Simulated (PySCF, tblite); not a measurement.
A set of runs on `O[CH]O[SiH2]B(F)F` [radical]; the geometry of each is named by its level. Settings lines and outputs come from a driver script.

Species: CH₄BF₂O₂Si (doublet state).
Numbering: `[OH:1][CH:2][O:3][SiH2:4][B:5]([F:6])[F:7]` (hydrogens: H8 on O1; H9 on C2; H10, H11 on Si4)

Step 1: GFN2-xTB geometry optimisation, gas phase (tblite 0.8.0) (from a force-field or distance-geometry start)
```json
{"job": {"kind": "relax", "xc": "GFN2-xTB", "basis": "xTB"}, "charge": 0, "multiplicity": 2}
```
```
step      E/eV     max force
  0    -673.59087    3.690
  1    -674.21251    2.242
  2    -674.43150    2.408
...
130    -675.14043    0.029
131    -675.14051    0.029
132    -675.14057    0.018
133    -675.14059    0.011
134    -675.14060    0.007
```

Energy lowered by 35.7 kcal/mol over 134 steps; largest atomic force 0.007 eV/Å at the end. «max force» is the largest atomic force in eV/Å.

Step 2: GFN2-xTB harmonic vibrations, gas phase (tblite 0.8.0) (on the GFN2-xTB geometry)
```json
{"job": {"kind": "ir", "xc": "GFN2-xTB", "basis": "xTB"}, "charge": 0, "multiplicity": 2}
```
```
(table of modes left out)
```

27 modes from 42 to 3518 cm⁻¹ (unscaled, harmonic); zero-point energy 35.4 kcal/mol; all wavenumbers are real at this level.

Step 3: UKS B3LYP, pcH-1 on B C F H O Si, non-relativistic, mean-field spin-orbit, GIAO (PySCF 2.14.0) (on the GFN2-xTB geometry)
```json
{"job": {"kind": "epr", "basis": "pcH-1"}, "charge": 0, "multiplicity": 2}
```
```
...
E = -705.09305793 Eh   <S^2> = 0.7535 (exact 0.7500)
g shifts (ppm)      1          2          3
  rmc          -211       -211       -211
  gc            -12         39         31
  oz_so         -47        624       2076
  total        -269        453       1897
hyperfine (MHz)  atom isotope    a_iso     a_fc   dipolar eigenvalues
    0   17O     -21.30     -21.39    -57.99     27.41     30.58
    1   13C     132.76     132.81    -76.47    -75.13    151.61
    2   17O     -14.51     -14.56    -30.57     14.29     16.27
    3  29Si       6.02       5.96     -5.10      2.15      2.95
    4   11B      -2.82      -2.82     -1.66     -0.40      2.06
    5   19F       1.40       1.36     -6.28     -4.50     10.78
    6   19F       4.16       4.17     -8.16     -5.01     13.17
    7    1H     -10.75     -10.80    -11.79     -8.57     20.36
    8    1H     -47.25     -47.27    -34.71     -0.99     35.71
    9    1H      34.07      34.06     -2.00     -1.38      3.38
   10    1H      30.69      30.69     -2.09     -1.64      3.73
```

⟨S²⟩ 0.754; g_iso 2.0030. rmc, gc and oz_so are the mass-correction, gauge-correction and orbital-Zeeman/spin–orbit parts of the g shift along its three principal axes; a_iso is the isotropic hyperfine coupling and a_fc its Fermi-contact part. The log counts atoms from 0, this text from 1.

**Question.** CPU time on one thread, Arm Neoverse V1 (aarch64), on a shared host?

**Answer.** Step 3 CPU time: 58 s.

Geometry of the electronic-property runs (GFN2-xTB):
```
atom  x, y, z in Å
O1    -2.1860   -0.8149    0.8763
C2    -1.8419   -0.7310   -0.4273
O3    -0.6632   -0.3138   -0.8376
Si4    0.6512    0.3342   -0.0850
B5     1.9016    0.6652   -1.5432
F6     3.1274    1.1107   -1.2961
F7     1.6867    0.5026   -2.8369
H8    -1.5308   -0.3618    1.4207
H9    -2.4417   -1.3169   -1.0993
H10    1.0910   -0.5795    1.0001
H11    0.2110    1.5078    0.7160
```

 (This holds for the electronic-property runs.)

One conformer stands for the species.
